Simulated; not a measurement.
C2H9BN2 can be A, `CCNBN`, or B, `BN(C)CN`.

Gas-phase electronic energies from the program, PBE0-D4/def2-TZVP geometries. CCSD(T)/CBS adds triple-zeta CCSD(T) − MP2 to the extrapolated MP2 energy (def2 sets, frozen cores). Functionals use def2-TZVPP. B3LYP here is the variant with VWN-RPA as its local correlation; programs differ in this. Each species was taken in one conformer, which may not be the lowest.

Which is lower in electronic energy at CCSD(T)/CBS, and by how much? (An estimate is asked.)

The program gave: A, by 174.4 kJ/mol.

Give E(B) − E(A) in kJ/mol with MP2/def2-TZVPP, PBE-D4, B3LYP-D4, PBE0-D4, r2SCAN-D4, CCSD(T)/def2-TZVPP, ωB97M-V. (Best estimate.)

Computed: MP2/def2-TZVPP 175.4, PBE-D4 169.7, B3LYP-D4 174.9, PBE0-D4 174.6, r2SCAN-D4 176.7, CCSD(T)/def2-TZVPP 170.3, ωB97M-V 175.8. None reverses the order clearly.

Largest T1 diagnostic: 0.012.

In def2-TZVPP, CCSD(T) changes the Hartree–Fock value by −15.3 kJ/mol (the triples alone add −3.4 kJ/mol) and MP2 changes it by −10.2 kJ/mol. The D4 term adds −4.5 kJ/mol with B3LYP and −2.3 kJ/mol with PBE0; it sums over pairs of atoms, weighted by their polarisabilities, and B3LYP, whose exchange is more repulsive, gets the larger term.

Wall times of runs on species here (14 atoms): PBE-D4/def2-TZVPP single point (2 runs), 1.2 to 2.1 s each; CCSD(T)/def2-TZVPP single point (2 runs), 77 s to 3.3 min each. They ran on 4 threads of AMD EPYC 9R45 or Arm Neoverse V2. The hosts were shared, and the program was a development build.
